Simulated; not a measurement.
Reactions of CH3FOS2W (`C[O][W]([F])(=[S])=[S]`).

Isolated molecules relaxed with PBE0-D4/def2-TZVP; ΔE leaves out vibrations. CBS: MP2 limit from def2 TZ/QZ plus the TZ coupled-cluster correction, frozen cores. This one scheme is used for every species. Triplets are unrestricted, without spin–orbit coupling. def2 core potentials past Kr. For W outer-core shells are correlated without core-valence functions, which leaves a few kJ/mol of doubt a bond. One conformer a species, not always the lowest.

| reaction | CCSD(T)/CBS(def2) (eV) |
| --- | --- |
| `C[O][W]([F])(=[S])=[S]` + H₂O → `[OH][W]([F])(=[S])=[S]` + CH₃OH | 0.22 |
| `C[O][W]([F])(=[S])=[S]` + H–F → `[F][W]([F])(=[S])=[S]` + CH₃OH | 0.12 |
| `C[O][W]([F])(=[S])=[S]` + NH₃ → `C[O][W]([NH2])(=[S])=[S]` + H–F | 0.37 |
| `C[O][W]([F])(=[S])=[S]` + `C#C[SiH3]` → `CC#C[SiH3]` + `[OH][W]([F])(=[S])=[S]` | ? |
| `C[O][W]([F])(=[S])=[S]` + `CC(O)F` → `COC(C)F` + `[OH][W]([F])(=[S])=[S]` | ? |
| `C[O][W]([F])(=[S])=[S]` + HCl → `[F][W](=[S])(=[S])[Cl]` + CH₃OH | -0.06 |
| `C[O][W]([F])(=[S])=[S]` + CH₄ → `[CH3][W]([F])(=[S])=[S]` + CH₃OH | 1.26 |
| `C[O][W]([F])(=[S])=[S]` → `[CH2]` (triplet) + `[OH][W]([F])(=[S])=[S]` | 4.11 |

Question: Fill in the missing values. (An estimate is asked.)

Answer: the program gave: `C[O][W]([F])(=[S])=[S]` + `C#C[SiH3]` → `CC#C[SiH3]` + `[OH][W]([F])(=[S])=[S]`: -0.67 eV; `C[O][W]([F])(=[S])=[S]` + `CC(O)F` → `COC(C)F` + `[OH][W]([F])(=[S])=[S]`: +0.03 eV.

Largest T1 diagnostic: 0.022, for `[CH3][W]([F])(=[S])=[S]`.

Wall times of runs on species here (2 to 12 atoms): PBE0-D4/def2-TZVP relaxation (17 runs), 0.65 to 64 s each; PBE0-D4/def2-TZVP vibrational analysis (17 runs), 0.8 s to 3.9 min each. They ran on 2 to 8 threads of various AMD EPYC, Arm Neoverse and Intel Xeon processors (where recorded). Some hosts were shared, so the times are rough. The program was a development build.
